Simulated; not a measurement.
`F[Si](Cl)(O[SiH3])O[SiH3]` + `[CH3][GaH][SiH3]` → `[SiH3]O[SiH](Cl)O[SiH3]` + `[CH3][Ga]([F])[SiH3]`  (redistribution)

Gas-phase electronic energies from the program, PBE0-D4/def2-TZVP geometries. CBS: MP2 limit from def2 TZ/QZ plus the TZ coupled-cluster correction, frozen cores. Functionals use def2-TZVPP. For Ga outer-core shells are correlated without core-valence functions, which leaves a few kJ/mol of doubt a bond. Scalar relativity is left out up to krypton. Each species was taken in one conformer, which may not be the lowest.

CCSD(T)/CBS gives +41.4 kJ/mol.

Q: Another level gave +36.7 kJ/mol. Which?
A. HF/def2-TZVPP
B. PBE/def2-TZVPP
C. ωB97X-V/def2-TZVPP
D. CCSD(T)/def2-TZVPP

A: C. ωB97X-V 36.7, PBE 29.4, CCSD(T)/def2-TZVPP 40.8, HF/def2-TZVPP 48.8 kJ/mol.

Largest T1 diagnostic among the species: 0.014.

In def2-TZVPP, CCSD(T) changes the Hartree–Fock value by −8.0 kJ/mol (the triples alone add −2.6 kJ/mol) and MP2 changes it by −10.5 kJ/mol. From PBE to PBE0 (25 % exact exchange), in def2-TZVPP and without D4, ΔE moves by +9.3 kJ/mol.

CCSD(T)/CBS has its own doubt, a few kJ/mol and more with outer-core shells, so smaller differences from it don't rank the levels.

Wall times of runs on species here (10 to 13 atoms): PBE0-D4/def2-TZVPP single point (4 runs), 2.1 to 11 s each on 2 to 4 threads, plus one NVIDIA H100 GPU for 2 of the runs; PBE0-D4/def2-TZVP vibrational analysis (2 runs), 2.2 to 2.5 min each on 2 to 4 threads. The processor was AMD EPYC 7R13 (where recorded). Some hosts and some GPUs were shared with other jobs. The program was a development build.
